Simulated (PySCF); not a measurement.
Ga, charge +1, singlet.

PySCF was given this input:
```python
from pyscf import gto, scf, dft

mol = gto.Mole()
mol.atom = '''
    Ga    0.00000000    0.00000000    0.00000000
'''
mol.basis = 'aug-cc-pvdz'
mol.charge = 1
mol.verbose = 4
mol.build()

mf = dft.UKS(mol)
mf.xc = 'm062x'
mf.kernel()
```

Q: What HOMO energy does M062X/aug-cc-pVDZ run with PySCF give?

A: -17.27 eV

Q: Predict the number of basis functions from M062X/aug-cc-pVDZ.

A: 36

Q: What total energy does M062X/aug-cc-pVDZ give?

A: -1924.5633 Eh

Q: Predict the HOMO-LUMO gap from M062X/aug-cc-pVDZ.

A: 10.06 eV
